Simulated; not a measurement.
Reactions of BClH2Zn, SMILES `Cl[BH][ZnH]`.

Calculated with an electronic-structure code (gas phase, PBE0-D4/def2-TZVP geometries, no zero-point term in ΔE). CBS: MP2 limit from def2 TZ/QZ plus the TZ coupled-cluster correction, frozen cores. This one scheme is used for every species. Functionals use def2-TZVPP. For Ga, Ge outer-core shells are correlated without core-valence functions, which leaves a few kJ/mol of doubt a bond. Scalar relativity is left out up to krypton. One conformer a species, not always the lowest.

```json
{"reaction": "`Cl[BH][ZnH]` + `CC[SiH2]C` → `C[CH2][ZnH]` + `C[SiH2]BCl`", "PBE-D4 (kJ/mol)": "14"}
{"reaction": "`Cl[BH][ZnH]` + `COCN` → `NC[O][ZnH]` + `CBCl`", "PBE-D4 (kJ/mol)": "-158"}
{"reaction": "`Cl[BH][ZnH]` + HCl → `ClBCl` + `[ZnH2]`", "PBE-D4 (kJ/mol)": "-111"}
{"reaction": "`Cl[BH][ZnH]` + `OCF` → `FC[O][ZnH]` + `BCl`", "PBE-D4 (kJ/mol)": "-74"}
{"reaction": "`Cl[BH][ZnH]` + `CCN(C)C` → `CCN(C)BCl` + `[CH3][ZnH]`", "PBE-D4 (kJ/mol)": "-219"}
{"reaction": "`Cl[BH][ZnH]` + `C=CC(C)Cl` → `C[CH](Cl)[ZnH]` + `C=CBCl`", "PBE-D4 (kJ/mol)": "-50"}
{"reaction": "`Cl[BH][ZnH]` + `C#C[CH](O)[GeH3]` → `C#C[BH][ZnH]` + `O[CH](Cl)[GeH3]`", "PBE-D4 (kJ/mol)": "56"}
{"reaction": "`Cl[BH][ZnH]` + CH₃NH₂ → `C[NH][ZnH]` + `BCl`", "PBE-D4 (kJ/mol)": "-28"}
{"reaction": "`Cl[BH][ZnH]` + `CBC` → `C[B](C)[ZnH]` + `BCl`", "PBE-D4 (kJ/mol)": "10"}
{"reaction": "`Cl[BH][ZnH]` + `[SH][GaH2]` → `[ZnH][S][GaH2]` + `BCl`", "PBE-D4 (kJ/mol)": "-119"}
```

Task: Give the CCSD(T)/CBS values in the same order. (Best estimate.)

Result: Computed: 20, -166, -107, -89, -223, -49, 63, -36, 11, -134 kJ/mol.

Largest T1 diagnostic: 0.016, for `[ZnH2]`.

Wall times of runs on species here (2 to 16 atoms): PBE-D4/def2-TZVPP single point (28 runs), 0.25 to 20 s each on 2 to 4 threads, plus one NVIDIA H100 GPU for one of the runs; PBE0-D4/def2-TZVP vibrational analysis (22 runs), 1.5 s to 3.3 min each on 2 to 4 threads, plus one NVIDIA H100 GPU for one of the runs. They ran on various AMD EPYC, Arm Neoverse and Intel Xeon processors (where recorded). Some hosts and some GPUs were shared, so the times are rough. The program was a development build.
